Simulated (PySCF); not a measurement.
Shieldings and the share of exact exchange

Molecule: SMILES [SiH3][GeH2][PH2], GeH7PSi.

Bonds (- single, = double, # triple, : aromatic): Si1-Ge2 2.383 Å, Ge2-P3 2.333 Å. Si1 carries H4, H5, H6; Ge2 carries H7, H8; P3 carries H9, H10.

GIAO shieldings (ppm, equivalent atoms averaged) in PySCF on the PBE0-D3(BJ)/def2-SVP geometry, basis pcSseg-2, gas phase, non-relativistic:

| functional | exact exchange (%) | σ(Si1) | σ(Ge2) |
| --- | --- | --- | --- |
| BLYP | 0 | 409.6 | 1507.7 |
| BP86 | 0 | 422.1 | 1535.4 |
| PBE | 0 | 425.8 | 1548.2 |
| B3LYP | 20 | 422.1 | 1555.8 |
| PBE0 | 25 | 440.1 | 1604.6 |
| BHandHLYP | 50 | 439.6 | 1622.8 |
| HF | 100 | 470.9 | 1726.1 |

(1) Fit each shielding as a line in the percentage of exact exchange.

(2) What does the line predict for mPW1PW91 (25 %), and what does the run give?

Results:

(1) σ(Si1) = 418.8 + 0.51 x (rms 6.4 ppm); σ(Ge2) = 1531.6 + 1.95 x (rms 15.6 ppm). The functionals also differ in their semilocal parts, which the line can't hold; Hartree–Fock has no correlation at all.

(2) σ(Si1): 431.6 predicted, 437.4 computed; σ(Ge2): 1580.3 predicted, 1595.3 computed ppm.

Cost: 8 timed runs behind this (inputs of 10 atoms) took 18 to 34 s of wall time each (median 27 s), on one thread of Arm Neoverse V1 (where recorded). Of these: mPW1PW91/pcSseg-2 NMR shielding, 18 s; BLYP/pcSseg-2 NMR shielding, 34 s. Each time covers all that its run computed. Some hosts were shared with other jobs.
